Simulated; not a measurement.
Gas-phase reaction 2 R1 → P1, each structure at its B3LYP-D3(BJ)/def2-TZVP stationary point, reached from a drawn start (curvature not checked).
R1: H2 (SMILES [H][H]), charge 0, multiplicity 1.
P1, the van der Waals dimer of two H2 molecules (SMILES [H][H].[H][H]) (charge 0, multiplicity 1), kept collinear by the symmetry of its start; the dimer's minimum is T-shaped:
```xyz
4

H      0.00000     0.00000    -2.21186
H      0.00000     0.00000    -1.46790
H      0.00000     0.00000     1.46790
H      0.00000     0.00000     2.21186
```

P less R. No zero-point or thermal terms. One arrangement of each flexible species, with no search for the lowest. No counterpoise correction.

Codes used: the program. Each number belongs to the level named beside it.

Total energies in hartree:

| structure | PBE/def2-TZVPPD | PBE0/def2-TZVPPD | CCSD(T)/aug-cc-pVQZ |
|---|---|---|---|
| R1 | -1.166125 | -1.168497 | -1.173865 |
| P1 | -2.332380 | -2.337043 | -2.347780 |

### Question
Work out the reaction energy at each level in meV (1 hartree = 27211.38625 meV), and say how far PBE/def2-TZVPPD lies from CCSD(T)/aug-cc-pVQZ.

### Answer
- PBE/def2-TZVPPD: (-2.332380) − 2 × (-1.166125) = -0.000130 hartree = -3.5 meV
- PBE0/def2-TZVPPD: (-2.337043) − 2 × (-1.168497) = -0.000049 hartree = -1.3 meV
- CCSD(T)/aug-cc-pVQZ: (-2.347780) − 2 × (-1.173865) = -0.000050 hartree = -1.4 meV
PBE/def2-TZVPPD less CCSD(T)/aug-cc-pVQZ: -2.1 meV. CCSD(T)/aug-cc-pVQZ is the level counted from, the highest shown, and no exact or measured value.
